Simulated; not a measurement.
The numbers below are computed, except where a source is named.
Exchange energies: the exact (Fock) value of the Kohn-Sham orbitals and density-functional approximations, in hartree. Species: Re [Xe] 4f14 5d5 6s2; Fr [Rn] 7s1; Tl2+ [Xe] 4f14 5d10 6s1. Code: a radial shooting solver on a logarithmic mesh with Libxc functionals. Model: non-relativistic Kohn-Sham, LDA (Slater exchange, Perdew-Wang correlation), spin-polarised, spherical densities, point nucleus. Every spin shell is full or empty, so the densities are truly spherical. Functionals are evaluated on that one density, not self-consistently.

| functional | Re | Fr | Tl2+ |
|---|---|---|---|
| exact | -309.829 | -394.238 | -351.603 |
| LDA | -298.04 | -379.66 | -338.33 |
| B88 | -310.40 | -394.34 | -351.84 |
| PBE | -309.12 | -392.76 | -350.41 |
| revPBE | -309.40 | -393.07 | -350.71 |
| PW91 | -310.34 | -394.27 | -351.77 |
| PW86 | -309.08 | -392.45 | -350.22 |
| OPTX | -315.81 | -401.90 | -358.36 |
| WC | -308.20 | -391.74 | -349.44 |
| AM05 | -298.69 | -380.37 | -339.02 |
| APBE | -311.00 | -395.00 | -352.47 |
| revTPSS | -307.35 | -390.56 | -348.46 |
| MS2 | -308.09 | -391.46 | -349.27 |
| TASK | -304.22 | -387.18 | -345.28 |

Run times: 3 timed runs behind this needed 0.33 to 0.36 s of wall time each, on one thread (processor not recorded).
